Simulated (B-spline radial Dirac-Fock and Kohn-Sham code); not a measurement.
**How the binding energies of At⁴⁴⁺ add up**

System: astatine as At⁴⁴⁺ in the configuration [Kr] 4d5; nuclear rms radius 5.5391 fm (A = 210).

Input of the calculation (task.json; shells as n, l, electrons):

```json
{"items": [{
  "Z": 85,
  "q": 44,
  "cfg": [[1, 0, 2], [2, 0, 2], [2, 1, 6], [3, 0, 2], [3, 1, 6], [3, 2, 10], [4, 0, 2], [4, 1, 6], [4, 2, 5]],
  "A": 210,
  "rrms": 5.5391,
  "do": ["binding"]
}]}
```

Command: `python xray_run.py task.json out`

Level of theory: multi-electron Dirac-Fock with separately optimised hole states, Breit and Lamb-shift corrections added in first order; a radial finite-basis atomic code. The model has no electron correlation. Energies are counted from the vacuum level.

All terms are in eV, carry their sign (relaxation lowers the binding energy) and add up to the binding energy; ⟨r⟩ is the mean radius of the orbital in the initial state.

| subshell | −ε (Koopmans) | relaxation | Gaunt | retardation | QED | binding energy | ⟨r⟩ (bohr) |
| --- | --- | --- | --- | --- | --- | --- | --- |
| K (1s) | 98463.8 | -66.52 | -405.96 | 38.86 | -193.66 | 97836.5 | 0.015 |
| L1 (2s) | 19708.8 | -28.23 | -48.45 | 3.75 | -30.50 | 19605.4 | 0.064 |
| L2 (2p1/2) | 19003.2 | -33.28 | -81.10 | 8.21 | -1.33 | 18895.7 | 0.052 |
| L3 (2p3/2) | 16398.9 | -28.78 | -53.76 | 12.10 | -3.62 | 16324.8 | 0.061 |
| M1 (3s) | 6401.9 | -7.77 | -10.11 | 0.80 | -7.31 | 6377.5 | 0.163 |
| M2 (3p1/2) | 6088.7 | -8.73 | -16.66 | 1.48 | -0.52 | 6064.3 | 0.154 |
| M3 (3p3/2) | 5480.5 | -7.33 | -10.88 | 2.54 | -0.97 | 5463.9 | 0.170 |
| M4 (3d3/2) | 4982.6 | -9.57 | -7.61 | 0.71 | 0.54 | 4966.7 | 0.148 |
| M5 (3d5/2) | 4855.6 | -8.98 | -5.46 | 0.78 | 0.21 | 4842.1 | 0.152 |
| N1 (4s) | 2858.2 | -1.24 | -3.17 | 0.31 | -2.27 | 2851.9 | 0.335 |
| N2 (4p1/2) | 2713.4 | -1.36 | -5.06 | 0.50 | -0.15 | 2707.3 | 0.331 |
| N3 (4p3/2) | 2523.8 | -1.12 | -3.31 | 0.85 | -0.30 | 2519.9 | 0.356 |
| N4,5 (4d) | 2286.0 | -1.22 | -1.79 | 0.30 | 0.10 | 2283.4 | 0.351 |

For the deepest level, K (1s), the Breit terms make up -0.375 % of the binding energy, QED -0.198 % and orbital relaxation -0.068 %.

Spin-orbit splittings: 2p 2570.9 eV, 3p 600.4 eV, 3d 124.6 eV, 4p 187.5 eV.

Going to the tabulated ground configuration of the next ion removes an electron from N4,5 (4d), computed at 2283.4 eV. NIST lists 2266 ± 4 eV as the ionisation energy of this species (theoretical), -17.43 eV from the computed value. Where a p, d or f shell is open in either ion the computed value averages over both j values and all terms, while the table refers to the lowest levels; that difference holds spin-orbit splitting (largest in heavy or highly charged ions), term energies where several electrons share open shells, and correlation, and it can reach 10 % or more.
